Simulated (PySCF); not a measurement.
**Spinor energies of Pa⁵⁴⁺ (protactinium, charge +54)**

Start: [Kr] 4d1; 4d3/2 filled at m_j = +3/2. Calculated with PySCF 2.14 in an uncontracted even-tempered set (16 s from 8.6 bohr⁻², ratio 2.8; 14 p from 11 bohr⁻², ratio 2.8; 9 d from 11 bohr⁻², ratio 2.8; 3 f from 40 bohr⁻², ratio 3): generalised Hartree-Fock with the X2C-1e Hamiltonian and a Gaussian nucleus; one run each with spin-orbit coupling (SO) switched off, then screened by Boettger's factors.

```json
{"spinor shell": "1s1/2", "electrons": "2", "ε, spin-free (eV)": "-116268.3", "ε, screened SO (eV)": "-116192.6", "weight of nominal j (screened SO)": "1.000", "rms radius, screened SO (bohr)": "0.0155"}
{"spinor shell": "2s1/2", "electrons": "2", "ε, spin-free (eV)": "-24227.2", "ε, screened SO (eV)": "-24201.8", "weight of nominal j (screened SO)": "1.000", "rms radius, screened SO (bohr)": "0.0629"}
{"spinor shell": "2p1/2", "electrons": "2", "ε, spin-free (eV)": "-20747.2", "ε, screened SO (eV)": "-23419.3", "weight of nominal j (screened SO)": "1.000", "rms radius, screened SO (bohr)": "0.0527"}
{"spinor shell": "2p3/2", "electrons": "4", "ε, spin-free (eV)": "-20747.2", "ε, screened SO (eV)": "-19784.4", "weight of nominal j (screened SO)": "1.000", "rms radius, screened SO (bohr)": "0.0621"}
{"spinor shell": "3s1/2", "electrons": "2", "ε, spin-free (eV)": "-8269.0", "ε, screened SO (eV)": "-8259.6", "weight of nominal j (screened SO)": "1.000", "rms radius, screened SO (bohr)": "0.159"}
{"spinor shell": "3p1/2", "electrons": "2", "ε, spin-free (eV)": "-7276.6", "ε, screened SO (eV)": "-7914.1", "weight of nominal j (screened SO)": "1.000", "rms radius, screened SO (bohr)": "0.151"}
{"spinor shell": "3p3/2", "electrons": "4", "ε, spin-free (eV)": "-7276.6", "ε, screened SO (eV)": "-7038.0", "weight of nominal j (screened SO)": "1.000", "rms radius, screened SO (bohr)": "0.168"}
{"spinor shell": "3d3/2", "electrons": "4", "ε, spin-free (eV)": "-6403.8", "ε, screened SO (eV)": "-6508.5", "weight of nominal j (screened SO)": "1.000", "rms radius, screened SO (bohr)": "0.145"}
{"spinor shell": "3d5/2", "electrons": "6", "ε, spin-free (eV)": "-6403.8", "ε, screened SO (eV)": "-6326.5", "weight of nominal j (screened SO)": "1.000", "rms radius, screened SO (bohr)": "0.150"}
{"spinor shell": "4s1/2", "electrons": "2", "ε, spin-free (eV)": "-3847.1", "ε, screened SO (eV)": "-3843.7", "weight of nominal j (screened SO)": "1.000", "rms radius, screened SO (bohr)": "0.333"}
{"spinor shell": "4p1/2", "electrons": "2", "ε, spin-free (eV)": "-3484.4", "ε, screened SO (eV)": "-3696.1", "weight of nominal j (screened SO)": "1.000", "rms radius, screened SO (bohr)": "0.325"}
{"spinor shell": "4p3/2", "electrons": "4", "ε, spin-free (eV)": "-3484.4", "ε, screened SO (eV)": "-3404.0", "weight of nominal j (screened SO)": "1.000", "rms radius, screened SO (bohr)": "0.351"}
{"spinor shell": "4d3/2", "electrons": "1", "ε, spin-free (eV)": "-3159.9", "ε, screened SO (eV)": "-3194.3", "weight of nominal j (screened SO)": "1.000", "rms radius, screened SO (bohr)": "0.334"}
```

```
   quantity     spin-free   screened SO
E (hartree)  -24951.46425  -25031.29035
        M_J           3/2           3/2
       ⟨J²⟩         4.169         3.750
       ⟨L²⟩         6.001         6.208
       ⟨S²⟩         0.750         0.957
```

Each row is a mean over spinors that exchange with the open shell spreads, by up to 17.108 eV (4p1/2).

Breit and QED terms are absent; they matter most for the inner s and p1/2 levels.

Densities and radii are taken from the X2C orbitals without a picture-change correction, which distorts them close to the nucleus.

Without spin-orbit coupling the j labels of p, d and f shells carry no meaning; the spin-free column gives the mean over the occupied spinors of each nl shell, and its ⟨J²⟩ belongs to a mixture of degenerate components.
